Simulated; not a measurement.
Reactions of CH8ClNOSi2, SMILES `CO[SiH2]N[SiH2]Cl`.

Calculated with an electronic-structure code (gas phase, PBE0-D4/def2-TZVP geometries, no zero-point term in ΔE). CCSD(T)/CBS adds triple-zeta CCSD(T) − MP2 to the extrapolated MP2 energy (def2 sets, frozen cores). This one scheme is used for every species. DFT in def2-TZVPP. For Ge, Mg, Se outer-core shells are correlated without core-valence functions, which leaves a few kJ/mol of doubt a bond. Scalar relativity is left out up to krypton. Each species was taken in one conformer, which may not be the lowest.

```json
{"reaction": "`CO[SiH2]N[SiH2]Cl` + H₂Se → `Cl[SiH2][SeH]` + `CO[SiH2]N`", "CCSD(T)/CBS(def2) (kJ/mol)": "14"}
{"reaction": "`CO[SiH2]N[SiH2]Cl` + `O[SiH2]O[SiH2]F` → `O[SiH2]O[SiH2]Cl` + `CO[SiH2]N[SiH2]F`", "CCSD(T)/CBS(def2) (kJ/mol)": "4"}
{"reaction": "`CO[SiH2]N[SiH2]Cl` + `C=CNC` → `C=CN(C)[SiH2]Cl` + `CO[SiH2]N`", "CCSD(T)/CBS(def2) (kJ/mol)": "?"}
{"reaction": "`CO[SiH2]N[SiH2]Cl` + `N[CH2][GeH3]` → `CO[SiH2]CN` + `Cl[SiH2][NH][GeH3]`", "CCSD(T)/CBS(def2) (kJ/mol)": "52"}
{"reaction": "`CO[SiH2]N[SiH2]Cl` + `[NH2][GeH2][Cl]` → `Cl[SiH2][NH][GeH2][Cl]` + `CO[SiH2]N`", "CCSD(T)/CBS(def2) (kJ/mol)": "4"}
{"reaction": "`CO[SiH2]N[SiH2]Cl` + `C[SiH2]S[SiH2]F` → `CO[SiH2]S[SiH2]F` + `C[SiH2]N[SiH2]Cl`", "CCSD(T)/CBS(def2) (kJ/mol)": "?"}
{"reaction": "`CO[SiH2]N[SiH2]Cl` + `C[S][Mg][SH]` → `C[S][Mg][S]C` + `O[SiH2]N[SiH2]Cl`", "CCSD(T)/CBS(def2) (kJ/mol)": "-23"}
{"reaction": "`CO[SiH2]N[SiH2]Cl` + `C=C(N)O` → `C=C(N)OC` + `O[SiH2]N[SiH2]Cl`", "CCSD(T)/CBS(def2) (kJ/mol)": "?"}
{"reaction": "`CO[SiH2]N[SiH2]Cl` + `N[SiH2]CF` → `CO[SiH2][SiH2]N` + `FCN[SiH2]Cl`", "CCSD(T)/CBS(def2) (kJ/mol)": "114"}
{"reaction": "`CO[SiH2]N[SiH2]Cl` + `CCOC=O` → `[SiH3]N[SiH2]Cl` + `COCCOC=O`", "CCSD(T)/CBS(def2) (kJ/mol)": "187"}
```

**Question.** Fill in the missing values. (An estimate is asked.)

**Answer.** The calculation gave: `CO[SiH2]N[SiH2]Cl` + `C=CNC` → `C=CN(C)[SiH2]Cl` + `CO[SiH2]N`: -1.5 kJ/mol; `CO[SiH2]N[SiH2]Cl` + `C[SiH2]S[SiH2]F` → `CO[SiH2]S[SiH2]F` + `C[SiH2]N[SiH2]Cl`: +16.7 kJ/mol; `CO[SiH2]N[SiH2]Cl` + `C=C(N)O` → `C=C(N)OC` + `O[SiH2]N[SiH2]Cl`: -13.2 kJ/mol.

Largest T1 diagnostic: 0.014, for `CCOC=O`.

Wall times of runs on species here (3 to 15 atoms): PBE0-D4/def2-TZVPP single point (28 runs), 0.56 to 9 s each on 2 to 4 threads, plus one NVIDIA H100 GPU for 5 of the runs; PBE0-D4/def2-TZVP vibrational analysis (17 runs), 4.5 s to 4.1 min each on 2 to 4 threads, plus one NVIDIA H100 GPU for one of the runs. They ran on various AMD EPYC, Arm Neoverse and Intel Xeon processors (where recorded). Some hosts and some GPUs were shared, so the times are rough. The program was a development build.
